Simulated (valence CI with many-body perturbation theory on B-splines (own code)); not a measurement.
Basis-set convergence for Rn23+

Computed by configuration interaction combined with many-body perturbation theory (CI+MBPT): three valence electrons over a frozen Dirac-Fock core [Kr] 4d10 4f14, a basis of 9 s, 9 p, 8 d, 6 f, 3 g, 1 h functions for each j, with the one-electron correlation potential Σ1 (screened to all orders), the two-electron term Σ2, the three-electron term Σ3, Breit, model QED; selected single and double excitations, second order for the rest, scaled by the run's own slope (own B-spline code, finite nucleus).

No measured spectrum was set against this ion. As an estimate, levels hold to about 250 cm⁻¹ or 0.2 % of their energy and the worst to 1 %, as in measured heavy ions of charge 2 to 7. The list stops below the first excitations out of the core.

The reference run has the lowest level (5s^2 5p1/2) J=1/2 and an ionisation energy of 662.469 eV. Its largest variational space holds 4352 state functions.

Levels are named by their leading jj configuration (3d3/2^4 stands for four electrons in 3d with j = 3/2), which in mixed levels can hold well under half, so a name can repeat and another be missing.

Changed runs:
A. basis 6 s, 6 p, 5 d, 3 f, 1 g
B. basis 5 s, 5 p, 4 d, 2 f

Excitation energies of the reference run in cm⁻¹, and shifts in cm⁻¹:

```tsv
Level	Reference	A	B
(5s^2 5p3/2) J=3/2	352612	-37	-64
(5s 5p1/2^2) J=1/2	437251	-31	-48
(5s 5p1/2 5p3/2) J=3/2	735949	-181	-464
(5s 5p1/2 5p3/2) J=5/2	771403	-81	-135
Ionisation energy (eV)	662.469	-0.024	-0.060
```

Run times: 3 timed runs behind this took 74 to 99 s of wall time each, on one thread of Arm Neoverse V1. The hosts were shared, so the times are rough.
